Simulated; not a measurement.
CH₂O₂Si, SMILES `O=C1O[SiH2]1`. Charge 0, multiplicity 1.

Z-matrix (Å, degrees):
```
Si
C 1 1.819
O 1 1.720 2 45.4
H 1 1.478 2 123.4 3 -94.1
H 1 1.478 2 123.4 3 94.1
O 2 1.180 1 165.6 3 -180.0
```

Task: What are the harmonic wavenumbers in cm⁻¹ at PBE0-D4/def2-TZVP (finite differences of forces, unscaled)? (Estimate.)

Result: Computed: 361, 437, 526, 593, 646, 757, 777, 963, 1087, 1948, 2255, 2279.

Task: Is this a minimum?

Result: Yes, all 12 modes are real.

Task: Give the ideal-gas thermochemistry at 298.15 K and 1 bar (rigid rotor, harmonic oscillator; point group Cs, symmetry number 1).

Result: Zero-point energy 75.6 kJ/mol; H(298) − E = 89.1 kJ/mol; entropy 280.8 J/(mol·K), of which translation 162.6, rotation 101.4, vibration 16.9; G(298) − E = 5.4 kJ/mol.

Wall times of runs on this molecule (6 atoms): PBE0-D4/def2-TZVP relaxation, 17 s; PBE0-D4/def2-TZVP vibrational analysis, 56 s. They ran on 2 threads of Arm Neoverse V1. The hosts were shared with other jobs. The program was a development build.
